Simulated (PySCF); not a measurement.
C₁₃H₇FO.
SMILES: `C1(=O)c2c(-c3c1cccc3F)cccc2`

The calculation used PySCF, PBE0-D3(BJ)/def2-SVP geometry optimisation, gas phase.

Take the most abundant isotopes and a rigid rotor. 

Problem. What are A, B and C (MHz)?

Solution. Ia = 485.47, Ib = 900.85, Ic = 1386.32 u·Å²; 505379 MHz·u·Å²/I gives A = 1041, B = 561.0, C = 364.5 MHz.

Problem. Classify the top.

Solution. An asymmetric top. Ray's parameter κ = (2B − A − C)/(A − C) = -0.419; −1 is the prolate and +1 the oblate limit.

Problem. Is it planar, by Δ = Ic − Ia − Ib?

Solution. Planar: Δ = Ic − Ia − Ib = 0.00 u·Å². For a rigid frame Δ = −2 Σ m c², so it vanishes when all atoms lie in the ab plane; here none is more than 0.01 Å from it.

Problem. Where do the levels up to J = 4 lie, in cm⁻¹?

Solution. Above 0(0,0):
J = 1: 1(0,1) 0.0309, 1(1,1) 0.0469, 1(1,0) 0.0534
J = 2: 2(0,2) 0.0910, 2(1,2) 0.1021, 2(1,1) 0.1217, 2(2,1) 0.1698, 2(2,0) 0.1714
J = 3: 3(0,3) 0.1776, 3(1,3) 0.1839, 3(1,2) 0.2230, 3(2,2) 0.2624, 3(2,1) 0.2700, 3(3,1) 0.3597, 3(3,0) 0.3600
J = 4: 4(0,4) 0.2887, 4(1,4) 0.2917, 4(1,3) 0.3555, 4(2,3) 0.3846, 4(2,2) 0.4046, 4(3,2) 0.4859, 4(3,1) 0.4876, 4(4,1) 0.6186, 4(4,0) 0.6187

Problem. Which types of transition are allowed, and where do some lines up to J = 4 fall?

Solution. The dipole components are |μa| = 0.50 D, |μb| = 1.97 D, |μc| = 0.00 D; the mirror of this Cs structure is the ab plane, so μc vanishes by symmetry and there are no c-type lines. Intensities carry the squares of the components, which stand as 0.07 : 1.00 (a : b). Some lines, for components of 0.1 D or more:

| type | branch | J(Ka,Kc) | MHz | lower level (cm⁻¹) |
| --- | --- | --- | --- | --- |
| a | Q | 4(2,2) ← 4(2,3) | 601 | 0.385 |
| b | Q | 1(1,0) ← 1(0,1) | 676 | 0.031 |
| b | Q | 2(1,1) ← 2(0,2) | 922 | 0.091 |
| a | Q | 3(1,2) ← 3(1,3) | 1171 | 0.184 |
| b | R | 4(2,2) ← 3(3,1) | 1345 | 0.360 |
| b | Q | 3(1,2) ← 3(0,3) | 1360 | 0.178 |
| b | Q | 3(2,1) ← 3(1,2) | 1409 | 0.223 |
| b | Q | 4(2,2) ← 4(1,3) | 1474 | 0.355 |
| a | R | 2(1,2) ← 1(1,1) | 1655 | 0.047 |
| a | Q | 4(1,3) ← 4(1,4) | 1911 | 0.292 |
| b | Q | 4(1,3) ← 4(0,4) | 2002 | 0.289 |
| b | Q | 2(2,1) ← 2(1,2) | 2029 | 0.102 |
| b | Q | 3(2,2) ← 3(1,3) | 2352 | 0.184 |
| b | Q | 4(3,1) ← 4(2,2) | 2489 | 0.405 |
| a | R | 3(2,2) ← 2(2,1) | 2777 | 0.170 |
| a | R | 3(1,2) ← 2(1,1) | 3036 | 0.122 |
| b | Q | 4(3,2) ← 4(2,3) | 3036 | 0.385 |
| a | R | 4(0,4) ← 3(0,3) | 3328 | 0.178 |
| b | R | 4(1,4) ← 3(0,3) | 3420 | 0.178 |
| a | R | 4(2,2) ← 3(2,1) | 4036 | 0.270 |
| b | R | 3(3,0) ← 2(2,1) | 5703 | 0.170 |
| b | R | 4(3,2) ← 3(2,1) | 6472 | 0.270 |
| b | R | 4(4,0) ← 3(3,1) | 7762 | 0.360 |

Problem. Estimate the classical rotational partition function at 25 K, 100 K and 298.15 K.

Solution. Point group Cs, symmetry number σ = 1; q = (√π/σ)·√((kT/h)³/(ABC)), k/h = 20836.6 MHz/K: 45700 at 25 K, 365000 at 100 K, 1880000 at 298.15 K.

No frequency check. Zero-point vibration and centrifugal distortion are left out.

On one thread of an Intel Xeon at 2.70 GHz, on a shared host, this took 6.3 min of wall time and 1.4 GiB of memory at its peak. That covers the optimisation of the geometry.
